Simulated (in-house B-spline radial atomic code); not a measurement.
Orbital energies and mean radii along the 115-electron series, configuration [Rn] 5f14 6d10 7s2 7p3. The effective charge is n√(-2ε), a non-relativistic measure. Computed with a B-spline radial code for spherical atoms: non-relativistic Hartree-Fock, average of the configuration, point nuclei.

For ions that NIST doesn't list, the configuration is carried over from the isoelectronic series.

This level leaves out relativity, spin-orbit splitting included, which matters for heavy ions.

| ion | Z | energy of 5d (Eh) | mean radius of 5d (bohr) | energy of 5f (Eh) | mean radius of 5f (bohr) | energy of 6p (Eh) | mean radius of 6p (bohr) | energy of 6d (Eh) | mean radius of 6d (bohr) | effective charge of 5d |
| --- | --- | --- | --- | --- | --- | --- | --- | --- | --- | --- |
| Mc | 115 | -13.958 | 0.56779 | -5.9471 | 0.63073 | -3.4043 | 1.1715 | -1.346 | 1.411 | 26.417 |
| Lv+ | 116 | -15.054 | 0.55848 | -6.8511 | 0.61631 | -4.0014 | 1.1407 | -1.8457 | 1.3538 | 27.435 |
| Ts2+ | 117 | -16.227 | 0.54946 | -7.8321 | 0.60262 | -4.6601 | 1.1116 | -2.407 | 1.3023 | 28.484 |
| Og3+ | 118 | -17.467 | 0.54072 | -8.8796 | 0.5896 | -5.3704 | 1.0841 | -3.0196 | 1.2558 | 29.552 |

Question: How does the screening of 5d change?

Answer: Z less the effective charge goes from 88.58 at Z = 115 to 88.45 at Z = 118.

Run times: 4 timed runs behind this took 0.12 to 0.23 s of wall time each, on one thread (processor not recorded).
